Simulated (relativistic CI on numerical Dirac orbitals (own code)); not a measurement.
## Electric-dipole transitions in Bh49+

These numbers are calculated, not measured: Dirac-Coulomb-Breit CI, orbitals from a KLI potential per configuration, model QED (radiative potential, 1s self-energy scaled to tabulated hydrogen-like ionisation energies), unscaled Slater integrals (own radial code, finite nucleus).

Configurations in the expansion (outside the closed core [Ar] 3d10): 4s²4p⁶4d¹⁰4f¹², 4s²4p⁶4d⁹4f¹³, 4s²4p⁶4d¹⁰4f¹¹5s, 4s²4p⁶4d⁸4f¹⁴, 4s²4p⁶4d¹⁰4f¹⁰5s², 4s²4p⁶4d¹⁰4f¹¹5p, 4s²4p⁵4d¹⁰4f¹³, 4s²4p⁶4d¹⁰4f¹⁰5s5p, 4s²4p⁶4d⁹4f¹²5s, 4s²4p⁴4d¹⁰4f¹⁴, 4s4p⁶4d¹⁰4f¹³, 4s²4p⁶4d⁸4f¹³5s, 4s²4p⁶4d¹⁰4f¹¹5f, 4s²4p⁶4d¹⁰4f¹¹6p, 4p⁶4d¹⁰4f¹⁴, 4s4p⁶4d⁹4f¹⁴. Levels of other configurations are missing.

```
λ vac (Å)                       Lower                       Upper   A (s⁻¹)  E lower (eV)  E upper (eV)
   22.028     4s²4p⁶4d¹⁰4f¹² ³H4 [11]    4s²4p⁶4d⁹4f¹³ ³G°3 [196]  8.46e+12        59.207       622.052
   22.316      4s²4p⁶4d¹⁰4f¹² ¹I6 [9]    4s²4p⁶4d⁹4f¹³ ¹H°5 [190]  7.62e+12        40.075       595.648
   22.323      4s²4p⁶4d¹⁰4f¹² ¹G4 [6]    4s²4p⁶4d⁹4f¹³ ³D°3 [184]  3.25e+12        31.007       586.411
   22.351      4s²4p⁶4d¹⁰4f¹² ³F3 [7]    4s²4p⁶4d⁹4f¹³ ³D°3 [184]  2.15e+12        31.701       586.411
   22.400      4s²4p⁶4d¹⁰4f¹² ³H5 [5]    4s²4p⁶4d⁹4f¹³ ³G°4 [182]  4.70e+12        28.509       582.008
   22.420      4s²4p⁶4d¹⁰4f¹² ³P2 [8]    4s²4p⁶4d⁹4f¹³ ³P°2 [188]  2.30e+12        38.459       591.456
   22.502      4s²4p⁶4d¹⁰4f¹² ¹G4 [6]    4s²4p⁶4d⁹4f¹³ ³G°4 [182]  1.66e+12        31.007       582.008
   22.608     4s²4p⁶4d¹⁰4f¹² ³P1 [10]    4s²4p⁶4d⁹4f¹³ ³P°2 [188]  2.40e+12        43.059       591.456
   22.819     4s²4p⁶4d¹⁰4f¹² ¹D2 [12]    4s²4p⁶4d⁹4f¹³ ³F°2 [195]  4.74e+12        65.752       609.084
   22.888     4s²4p⁶4d¹⁰4f¹² ³H4 [11]    4s²4p⁶4d⁹4f¹³ ³H°4 [192]  1.98e+12        59.207       600.910
   25.303      4s²4p⁶4d¹⁰4f¹² ¹D2 [3]    4s²4p⁶4d⁹4f¹³ ¹P°1 [105]  2.24e+12         9.545       499.549
   25.331      4s²4p⁶4d¹⁰4f¹² ³H6 [1]     4s²4p⁶4d⁹4f¹³ ³G°5 [95]  6.05e+12         0.000       489.458
   25.384      4s²4p⁶4d¹⁰4f¹² ³F4 [2]     4s²4p⁶4d⁹4f¹³ ³D°3 [96]  4.14e+12         1.917       490.351
   25.524      4s²4p⁶4d¹⁰4f¹² ³H5 [5]    4s²4p⁶4d⁹4f¹³ ³H°5 [116]  8.63e+11        28.509       514.260
   25.712      4s²4p⁶4d¹⁰4f¹² ³F3 [7]    4s²4p⁶4d⁹4f¹³ ³D°2 [115]  2.62e+12        31.701       513.901
   25.730      4s²4p⁶4d¹⁰4f¹² ³P2 [8]    4s²4p⁶4d⁹4f¹³ ³D°1 [119]  2.76e+12        38.459       520.327
   25.845      4s²4p⁶4d¹⁰4f¹² ¹G4 [6]    4s²4p⁶4d⁹4f¹³ ³F°3 [113]  2.48e+12        31.007       510.739
   25.874      4s²4p⁶4d¹⁰4f¹² ³H5 [5]    4s²4p⁶4d⁹4f¹³ ³G°4 [110]  2.56e+12        28.509       507.697
   25.882      4s²4p⁶4d¹⁰4f¹² ³F3 [7]    4s²4p⁶4d⁹4f¹³ ³F°3 [113]  1.37e+12        31.701       510.739
   26.009      4s²4p⁶4d¹⁰4f¹² ¹G4 [6]    4s²4p⁶4d⁹4f¹³ ³G°4 [110]  1.00e+12        31.007       507.697
   26.147      4s²4p⁶4d¹⁰4f¹² ¹I6 [9]    4s²4p⁶4d⁹4f¹³ ³H°5 [116]  1.98e+12        40.075       514.260
   26.264      4s²4p⁶4d¹⁰4f¹² ¹D2 [3]     4s²4p⁶4d⁹4f¹³ ¹D°2 [90]  3.33e+12         9.545       481.622
   26.394      4s²4p⁶4d¹⁰4f¹² ³F4 [2]     4s²4p⁶4d⁹4f¹³ ³F°4 [88]  2.34e+12         1.917       471.665
   26.426      4s²4p⁶4d¹⁰4f¹² ³H6 [1]     4s²4p⁶4d⁹4f¹³ ³H°6 [86]  1.02e+12         0.000       469.174
   38.398  4s²4p⁶4d¹⁰4f¹¹5s ⁵I°8 [14]  4s²4p⁶4d¹⁰4f¹¹5p ⁵I8 [200]  1.37e+12       389.407       712.298
   38.637  4s²4p⁶4d¹⁰4f¹¹5s ⁵I°8 [14]  4s²4p⁶4d¹⁰4f¹¹5p ⁵K9 [198]  2.33e+12       389.407       710.302
   38.737  4s²4p⁶4d¹⁰4f¹¹5s ³I°7 [15]  4s²4p⁶4d¹⁰4f¹¹5p ⁵I8 [200]  8.56e+11       392.228       712.298
   38.798  4s²4p⁶4d¹⁰4f¹¹5s ³I°7 [15]  4s²4p⁶4d¹⁰4f¹¹5p ³H6 [199]  1.90e+12       392.228       711.792
   120.68  4s²4p⁶4d¹⁰4f¹¹5s ⁵I°8 [14]   4s²4p⁶4d¹⁰4f¹¹5p ⁵H7 [98]  5.04e+10       389.407       492.149
   121.99  4s²4p⁶4d¹⁰4f¹¹5s ³I°7 [15]  4s²4p⁶4d¹⁰4f¹¹5p ³K8 [100]  4.64e+10       392.228       493.864
```

Terms are leading LS components. Brackets give the number of a level in order of energy, since labels repeat. The list gives strong lines, with weight on those to low levels, without lines whose two gauges differ by over a factor of 2.5, among the lowest 200 of 2843 levels, so that lines to higher ones, which can be the strongest, are missing. Levels whose partners in the same complex of configurations lie outside the list can be far off, and so can their lines. Rates are taken at the computed energies, electric ones in the length gauge.

At this charge energies of transitions that change n are usually good to better than 1 %, and those within a shell (Δn = 0) to a few per cent.

LS names give the leading component of a level, which can be under half, so a name can repeat, a term be missing and a line seem to break the LS rules.

The calculation behind this took 1.7 s of wall time on one thread (processor not recorded).
